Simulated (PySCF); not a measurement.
C3H5NOSi, SMILES C=C[SiH2]OC#N. Heavy atoms are numbered as in [CH2:1]=[CH:2][SiH2:3][O:4][C:5]#[N:6]. Hydrogens are named by the atom that carries them.

The structure is a stationary point at PBE-D3(BJ)/def2-SVP. This is a generated structure with no PubChem entry under its InChIKey; it may be hypothetical. The values are those of a single conformer.

Level of theory: PBE/def2-TZVP (PySCF).

Atomic charges (e), one atom of each kind:

```tsv
atom	meta-Löwdin	Löwdin
C1 (CH2)	-0.20	-0.18
C2 (CH)	-0.36	-0.32
Si3 (SiH2)	0.82	0.31
O4	-0.46	0.22
C5	0.25	-0.41
N6	-0.30	0.00
H on C1	0.13	0.13
H on C2	0.14	0.15
H on Si3	-0.08	-0.02
```

Computed Mayer and Wiberg (Löwdin basis) orders of the bonds:
```csv
bond,Mayer,Wiberg
C1–C2,1.92,2.20
C2–Si3,1.03,1.17
Si3–O4,0.93,1.24
O4–C5,1.22,1.90
C5–N6,3.00,3.32
```
